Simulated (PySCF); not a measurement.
A mixed set of molecules. Computed with TDDFT B3LYP/def2-SVPD, vertical, gas phase, core orbitals frozen in the response in PySCF. Geometries: GFN2-xTB; one conformer of each isolated species. Triplets are in the Tamm–Dancoff approximation.

Task: Rank by computed lowest singlet excitation energy, lowest first.
A. `F/C=C(/F)[C@H]([SiH3])O[SiH3]`
B. `C=C(C)C1=CCC1`
C. `FCC1=C[C@@H]2C=C[C@H]1O2`
D. `CC(=O)C#CC=O`
E. `FC(F)=C(F)[Si@H](F)[SiH2]P`

Result: D (3.71 eV), C (4.48 eV), E (5.25 eV), B (5.42 eV), A (5.80 eV).

| SMILES | S1 (eV) | HOMO (eV) | LUMO (eV) | α (au) | first f ≥ 0.01 (nm) | S1 mainly |
| --- | --- | --- | --- | --- | --- | --- |
| CC(=O)C#CC=O | 3.71 | -8.09 | -2.91 | 69.1 | 243 | H→L (45%) |
| FCC1=C[C@@H]2C=C[C@H]1O2 | 4.48 | -6.36 | -1.11 | 76.5 | 194 | H→L (98%) |
| FC(F)=C(F)[Si@H](F)[SiH2]P | 5.25 | -7.66 | -1.65 | 110.4 | 226 | H→L (98%) |
| C=C(C)C1=CCC1 | 5.42 | -6.25 | -0.91 | 85.8 | 229 | H→L (96%) |
| F/C=C(/F)[C@H]([SiH3])O[SiH3] | 5.80 | -7.05 | -0.62 | 94.7 | 214 | H→L (68%) |

H and L stand for HOMO and LUMO.

- `CC(=O)C#CC=O`: Löwdin shares by element: HOMO oxygen 67%, carbon 17% or more (atoms not listed hold the other 16%); LUMO carbon 54% or more, oxygen 21% or more (atoms not listed hold the other 25%).
- `FCC1=C[C@@H]2C=C[C@H]1O2`: Löwdin shares by element: HOMO carbon 74% or more (atoms not listed hold the other 26%); LUMO carbon 68% or more (atoms not listed hold the other 32%).
- `FC(F)=C(F)[Si@H](F)[SiH2]P`: Löwdin shares by element: HOMO phosphorus 66%, silicon 14% or more, hydrogen 14% or more; LUMO silicon 47%, carbon 24% (atoms not listed hold the other 29%).
- `C=C(C)C1=CCC1`: Löwdin shares by element: HOMO carbon 78% or more (atoms not listed hold the other 22%); LUMO carbon 77% or more (atoms not listed hold the other 23%).
- `F/C=C(/F)[C@H]([SiH3])O[SiH3]`: Löwdin shares by element: HOMO carbon 60%, fluorine 12% or more (atoms not listed hold the other 28%); LUMO carbon 37% or more, silicon 20% (atoms not listed hold the other 43%).

Run times: 5 timed runs behind this (TDDFT B3LYP/def2-SVPD; inputs of 11 to 17 atoms) needed 35 to 95 s of wall time each (median 43 s), on one thread of Arm Neoverse N1 or Intel Xeon Platinum 8259CL (where recorded). Some hosts were shared, so the times are rough.
